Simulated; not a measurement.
Values are calculated unless marked as measured or tabulated.
Species: Am41+. Configuration: [Kr] 4d10 4f8.

Level of theory: Dirac Kohn-Sham, LDA (Slater exchange, Perdew-Wang correlation), spin-unpolarised, spherical densities, finite nucleus; open shells fill j = l - 1/2 first; Fermi nuclear charge, rms radius 5.9048 fm (a radial shooting solver on a logarithmic mesh with Libxc functionals).

Energy parts (eV):
part                       energy
total                  -803055.22
kinetic                1004709.10
electron-nucleus      -2000993.12
Hartree                 204835.94
exchange-correlation    -11607.15

Orbitals (lengths in bohr, moments of r in powers of bohr; <r^-3> diverges for s and p1/2; r(max) is where P^2 peaks):
[
 {"orbital": "1s1/2", "occ.": "2", "eigenvalue (eV)": "-126612.7", "<r^2>": "0.0002394", "r(max)": "0.007670", "<r^-3>": "-"},
 {"orbital": "2s1/2", "occ.": "2", "eigenvalue (eV)": "-25245.02", "<r^2>": "0.003504", "r(max)": "0.04625", "<r^-3>": "-"},
 {"orbital": "2p1/2", "occ.": "2", "eigenvalue (eV)": "-24464.78", "<r^2>": "0.002392", "r(max)": "0.03266", "<r^-3>": "-"},
 {"orbital": "2p3/2", "occ.": "4", "eigenvalue (eV)": "-19972.15", "<r^2>": "0.003551", "r(max)": "0.04199", "<r^-3>": "39740"},
 {"orbital": "3s1/2", "occ.": "2", "eigenvalue (eV)": "-7608.952", "<r^2>": "0.02255", "r(max)": "0.1305", "<r^-3>": "-"},
 {"orbital": "3p1/2", "occ.": "2", "eigenvalue (eV)": "-7247.978", "<r^2>": "0.02014", "r(max)": "0.1205", "<r^-3>": "-"},
 {"orbital": "3p3/2", "occ.": "4", "eigenvalue (eV)": "-6196.098", "<r^2>": "0.02609", "r(max)": "0.1388", "<r^-3>": "10090"},
 {"orbital": "3d3/2", "occ.": "4", "eigenvalue (eV)": "-5620.753", "<r^2>": "0.01946", "r(max)": "0.1064", "<r^-3>": "1802"},
 {"orbital": "3d5/2", "occ.": "6", "eigenvalue (eV)": "-5410.476", "<r^2>": "0.02102", "r(max)": "0.1112", "<r^-3>": "1361"},
 {"orbital": "4s1/2", "occ.": "2", "eigenvalue (eV)": "-3037.740", "<r^2>": "0.09820", "r(max)": "0.2856", "<r^-3>": "-"},
 {"orbital": "4p1/2", "occ.": "2", "eigenvalue (eV)": "-2872.511", "<r^2>": "0.09650", "r(max)": "0.2804", "<r^-3>": "-"},
 {"orbital": "4p3/2", "occ.": "4", "eigenvalue (eV)": "-2567.905", "<r^2>": "0.1187", "r(max)": "0.3131", "<r^-3>": "3000"},
 {"orbital": "4d3/2", "occ.": "4", "eigenvalue (eV)": "-2305.283", "<r^2>": "0.1133", "r(max)": "0.2980", "<r^-3>": "520.5"},
 {"orbital": "4d5/2", "occ.": "6", "eigenvalue (eV)": "-2246.966", "<r^2>": "0.1196", "r(max)": "0.3070", "<r^-3>": "385.1"},
 {"orbital": "4f5/2", "occ.": "6", "eigenvalue (eV)": "-1912.719", "<r^2>": "0.1018", "r(max)": "0.2523", "<r^-3>": "102.4"},
 {"orbital": "4f7/2", "occ.": "2", "eigenvalue (eV)": "-1895.707", "<r^2>": "0.1044", "r(max)": "0.2559", "<r^-3>": "95.89"}
]

The highest occupied level is 4f7/2 at -1895.7 eV. The electron density at the nucleus is 7.831e+06 e/bohr^3.

The run behind this needed 0.16 s of wall time on one thread (processor not recorded).
